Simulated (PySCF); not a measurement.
An unknown is described by computed data only.

Formula: C9H17NSi.

| Quantity | Value |
| --- | --- |
| 13C NMR | chemical shifts (computed TMS as zero) by class: 146.0 (3 C), 142.3 (3 C), 49.3 (1 C), 29.8 (2 C) ppm [GIAO B3LYP/pcSseg-1] |
| Rotational structure | rotational constants A, B, C: 1.196, 0.686, 0.571 GHz [PBE0-D3(BJ)/def2-SVP] |
| NMR, other nuclei | isotropic shieldings of nuclei other than C and H, by class: 200 (1 N), 361 (1 Si) ppm [GIAO B3LYP/pcSseg-1] |
| UV, first state | lowest singlet excitation: 4.61 eV (269 nm, f = 0.014) [TDDFT B3LYP/def2-SVPD] |
| XPS | Si2p3/2 106.0, C1s 289.5 (×3), C1s 289.8 (×3), C1s 290.2 (×2), C1s 291.2, N1s 403.6, Si1s 1845.9 eV [ΔSCF SCAN, pcX-2 on the ionised atom, pcseg-1 elsewhere, spin-free X2C, 2p3/2 from a spin–orbit splitting computed afterwards within the 2p shell] |
| Dipole | 0.55 D [B3LYP/def2-SVPD] |

The electronic properties come from PySCF, for the isolated species, density fitting. Levels stand in brackets. Geometry: PBE0-D3(BJ)/def2-SVP, one conformer, isolated molecule. Each NMR value is the plain mean over a class of atoms that symmetry, rotation or inversion makes alike.

Q: What is the compound? Reason from the data.

A: 9 carbons fall into 4 classes; from least to most shielded: carbon bonded to C, Si and H (146.0 ppm, 3 C, up to 8.1 ppm apart in this geometry), carbon bonded to C and 2 H (142.3 ppm, 3 C, up to 8.2 ppm apart in this geometry), carbon bonded to 2 C, N and H (49.3 ppm), carbon bonded to C and 3 H (29.8 ppm, 2 C). The other shieldings belong to: 200 ppm, nitrogen bonded to C, Si and H; 361 ppm, silicon bonded to 3 C and N. The core levels belong to: Si2p3/2 106.0 eV, silicon bonded to 3 C and N; C1s 289.5 eV, carbon bonded to C, Si and H; C1s 289.8 eV, carbon bonded to C and 2 H; C1s 290.2 eV, carbon bonded to C and 3 H; C1s 291.2 eV, carbon bonded to 2 C, N and H; N1s 403.6 eV, nitrogen bonded to C, Si and H; Si1s 1845.9 eV, silicon bonded to 3 C and N. One atom of each topological class was ionised and stands for its class. The hole state at 289.5 eV has ⟨S²⟩ = 0.84 against 0.75, so that value is less sure. The optimised geometry has point group C1 and is an asymmetric top. Structure: Si(vinyl)3(NHiPr), `C(=C)[Si](C=C)(NC(C)C)C=C`. Computed isomers that give other values at the same levels: `C=C[Si](C=C)(C=C)N(C)CC` (13C chemical shifts (computed TMS as zero) by class: 145.2 (3 C), 144.7 (3 C), 49.3 (1 C), 36.0 (1 C), 15.1 (1 C) ppm). The assignments are read from this structure; whether some other isomer fits the data as well wasn't checked.

Run times: 5 timed runs behind this (inputs of 28 atoms) took 24 s to 2.9 min of wall time each (median 72 s), on 2 threads of AMD EPYC 9R45. Of these: B3LYP/pcSseg-1 NMR shielding (2 runs), 24 to 30 s each; TDDFT B3LYP/def2-SVPD, 72 s; PBE0-D3(BJ)/def2-SVP geometry optimisation, 2.9 min. Each time covers all that its run computed. The hosts were shared with other jobs, which can slow a run.
